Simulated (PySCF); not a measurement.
Choosing a molecule for a target property.

Species are written as SMILES; each is one conformer at its optimised geometry, gas phase, non-relativistic unless stated; the electronic structure was computed with PySCF and density fitting.

The conformers computed, where there is a choice (atom-mapped SMILES and torsion angles):
- `[CH2:1]=[C:2]([CH3:3])[CH2:4][C:5]([CH3:6])=[S:7]`: C1–C2–C4–C5 106°, C2–C4–C5–C6 -63°
- `[CH3:1][CH2:2][P@@H+:3]([CH3:4])[CH2:5][C:6]([CH3:7])=[O:8]`: C1–C2–P3–C4 59°, C2–P3–C5–C6 168°, P3–C5–C6–C7 180°
- `[F:1][CH2:2][C@H:3]([Cl:4])[SiH2:5][CH2:6][CH2:7][SiH3:8]`: F1–C2–C3–Cl4 81°, C2–C3–Si5–C6 -171°, C3–Si5–C6–C7 -179°, Si5–C6–C7–Si8 180°
- `[CH3:1][C@H:2]([SiH3:3])[SiH2:4]/[C:5]([C:6]#[N:7])=[CH:8]\[F:9]`: C1–C2–Si4–C5 -175°, C2–Si4–C5–C6 85°

**Question.** Wanted: smallest rotational constant above 1.6 GHz (GFN2-xTB) and HOMO–LUMO gap below 8 eV (PBE0/pcSseg-1), at GFN2-xTB geometries. Which candidate meets both?
A. `CC[P@@H+](C)CC(C)=O`
B. `C=C(C)CC(C)=S`
C. `FC[C@H](Cl)[SiH2]CC[SiH3]`
D. `CC#CC(Cl)Cl`
E. `FC1=CC=CS1`

**Answer.** E. Computed values:
```csv
species,smallest rotational constant,HOMO–LUMO gap
FC[C@H](Cl)[SiH2]CC[SiH3],0.380 GHz,8.24 eV
CC[P@@H+](C)CC(C)=O,0.787 GHz,7.13 eV
CC#CC(Cl)Cl,0.975 GHz,7.43 eV
C=C(C)CC(C)=S,1.163 GHz,4.27 eV
FC1=CC=CS1,2.014 GHz,6.43 eV
```

**Question.** Wanted: dipole moment above 2.4 D (PBE0/pcSseg-1) and HOMO energy below -7.4 eV (PBE0/pcSseg-1), at GFN2-xTB geometries. Which candidate meets both?
A. `C=C(C)CC(C)=S`
B. `FC[C@H](Cl)[SiH2]CC[SiH3]`
C. `C[C@H]([SiH3])[SiH2]/C(C#N)=C\F`
D. `Fc1cccs1`

**Answer.** C. Computed values:
```csv
species,dipole moment,HOMO energy
Fc1cccs1,1.57 D,-6.89 eV
FC[C@H](Cl)[SiH2]CC[SiH3],2.34 D,-7.92 eV
C=C(C)CC(C)=S,2.51 D,-6.28 eV
C[C@H]([SiH3])[SiH2]/C(C#N)=C\F,2.89 D,-8.07 eV
```

Run times: 6 timed runs behind this (PBE0/pcSseg-1 NMR shielding; inputs of 9 to 22 atoms) took 7.4 s to 1.8 min of wall time each (median 27 s), on one thread of various AMD EPYC and Arm Neoverse processors (where recorded). Some hosts were shared with other jobs.
